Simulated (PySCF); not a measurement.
From one molecule to another.

First species: C4H9FOSi.
Structure used (PBE0-D3(BJ)/def2-SVP), in Å, numbered top down from 1:
```
atom  x, y, z in Å
C1     0.6662   -0.5754    1.5151
C2     0.0625   -0.3959    0.3373
O3     0.6701   -0.0415   -0.8202
Si4    2.3121    0.2652   -1.0322
C5    -1.4200   -0.5602    0.1224
C6    -2.0935    0.7366   -0.2712
F7    -2.0049   -1.0487    1.2667
H8     1.7439   -0.4481    1.6429
H9     0.0701   -0.8673    2.3784
H10    2.7422    1.4005   -0.1645
H11    3.1125   -0.9493   -0.6997
H12    2.4519    0.6139   -2.4694
H13   -1.5570   -1.3136   -0.6758
H14   -2.0095    1.4609    0.5524
H15   -1.6098    1.1564   -1.1637
H16   -3.1572    0.5653   -0.4886
```

Second species: C5H9F3Ge.
Numbering: `[F:1][C:2]([F:3])([F:4])[CH2:5][CH:6]1[CH2:7][GeH2:8][CH2:9]1` (hydrogens: H10, H11 on C5; H12 on C6; H13, H14 on C7; H15, H16 on Ge8; H17, H18 on C9)

Levels: B3LYP/def2-SVPD for dipole moment, HOMO energy, LUMO energy, HOMO–LUMO gap, static isotropic polarisability and electronic spatial extent ⟨r²⟩ about the centre of nuclear charge; TDDFT B3LYP/def2-SVPD for lowest singlet excitation; TDA B3LYP/def2-SVPD for lowest triplet excitation (Tamm–Dancoff); ΔSCF B3LYP/def2-SVPD for vertical ionisation energy; PBE0-D3(BJ)/def2-SVP for rotational constant A and rotational constant C. Geometries: PBE0-D3(BJ)/def2-SVP. Each species is one conformer at its optimised geometry, gas phase, non-relativistic unless stated; the electronic structure was computed with PySCF and density fitting.

The conformers computed, where there is a choice (atom-mapped SMILES and torsion angles):
- `[CH2:1]=[C:2]([O:3][SiH3:4])[C@H:5]([CH3:6])[F:7]`: C1–C2–O3–Si4 -1°, C1–C2–C5–C6 116°
- `[F:1][C:2]([F:3])([F:4])[CH2:5][CH:6]1[CH2:7][GeH2:8][CH2:9]1`: F1–C2–C5–C6 -63°, C2–C5–C6–C7 68°

Values for the first species:

| Item | Value |
| --- | --- |
| Dipole moment | 1.86 D |
| HOMO energy | -6.82 eV |
| LUMO energy | -0.21 eV |
| HOMO–LUMO gap | 6.61 eV |
| Lowest singlet excitation | 5.69 eV |
| Lowest triplet excitation (Tamm–Dancoff) | 4.38 eV |
| Static isotropic polarisability | 81.3 au |
| Vertical ionisation energy | 9.07 eV |
| Electronic spatial extent ⟨r²⟩ about the centre of nuclear charge | 1168 bohr² |
| Rotational constant A | 4.477 GHz |
| Rotational constant C | 0.998 GHz |

Problem. Estimate the same properties for the second species, and the change in each.

Solution. 
| property | first | second | second less first |
| --- | --- | --- | --- |
| dipole moment | 1.86 D | 2.29 D | +0.43 D |
| HOMO energy | -6.82 eV | -7.88 eV | -1.06 eV |
| LUMO energy | -0.21 eV | -0.09 eV | +0.12 eV |
| HOMO–LUMO gap | 6.61 eV | 7.79 eV | +1.18 eV |
| lowest singlet excitation | 5.69 eV | 6.92 eV | +1.23 eV |
| lowest triplet excitation (Tamm–Dancoff) | 4.38 eV | 6.16 eV | +1.78 eV |
| static isotropic polarisability | 81.3 au | 92.4 au | +11.1 au |
| vertical ionisation energy | 9.07 eV | 10.03 eV | +0.96 eV |
| electronic spatial extent ⟨r²⟩ about the centre of nuclear charge | 1168 bohr² | 2266 bohr² | +1098 bohr² |
| rotational constant A | 4.477 GHz | 3.268 GHz | -1.209 GHz |
| rotational constant C | 0.998 GHz | 0.436 GHz | -0.562 GHz |

On the first: A dipole of 1.86 D is allowed in C1, and pure rotational transitions are dipole-allowed. The principal polarisabilities are 67.7, 87.0 and 89.1 au; their mean is the isotropic value.

On the second: The principal polarisabilities are 80.1, 83.9 and 113.4 au; their mean is the isotropic value. No computed singlet falls in the visible range (750 to 380 nm, 1.65 to 3.26 eV); S1 lies 3.66 eV above its blue end. Relativistic effects, spin–orbit coupling among them, are left out although an element past zinc is present.

Wall-clock times with 16 to 18 atoms in the input: PBE0-D3(BJ)/def2-SVP geometry optimisation (2 runs), 2.3 to 7.4 min each; TDDFT B3LYP/def2-SVPD (2 runs), 3.3 to 14 min each. They ran on one thread of Arm Neoverse N1 or Intel Xeon at 2.5 GHz. Each time covers all that its run computed. The hosts were shared with other jobs.
